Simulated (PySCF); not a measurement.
PySCF was given this input:
```python
from pyscf import gto, scf, mp

mol = gto.M(
    atom='''
O     0.94252506   -0.38730969   -0.86405071
C     0.65499837    0.80417512   -0.13431585
C    -0.77264665    0.57361480    0.38757397
O    -0.82302888   -0.85937668    0.64821064
H     1.88719062   -0.47366135   -1.03570169
H     1.35686075    0.92709107    0.69543078
H     0.69795534    1.68283732   -0.78062733
H    -0.96521261    1.10967969    1.31661985
H    -1.51192339    0.84950994   -0.36536526
H    -0.03789511   -1.13539028   -0.01681437
H    -1.67705524   -1.25331484    0.39363000
''',
    basis='sto-3g',
    charge=1,
    spin=4,
    verbose=3,
)

mf = scf.UHF(mol)
mf.kernel()

pt = mp.MP2(mf)
pt.kernel()
print('E(MP2) = %.10f' % pt.e_tot)
```

Question: What does this run give for the number of basis functions, total energy, SCF-reference HOMO energy, MP2 correlation energy, nuclear repulsion energy, SCF-reference <S^2>?

Answer: 
```json
{
 "number_of_basis_functions": "27",
 "total_energy": "-225.7180 Eh",
 "SCF-reference HOMO energy": "-5.18 eV",
 "MP2 correlation energy": "-0.1570 Eh",
 "nuclear_repulsion_energy": "145.6371 Eh",
 "SCF-reference <S^2>": "6.016"
}
```

These values belong to the quintet that the input sets (`spin=4`), an excited state of protonated ethylene glycol, whose ground state is a closed-shell singlet. The SCF solution isn't shown to be the lowest quintet either.
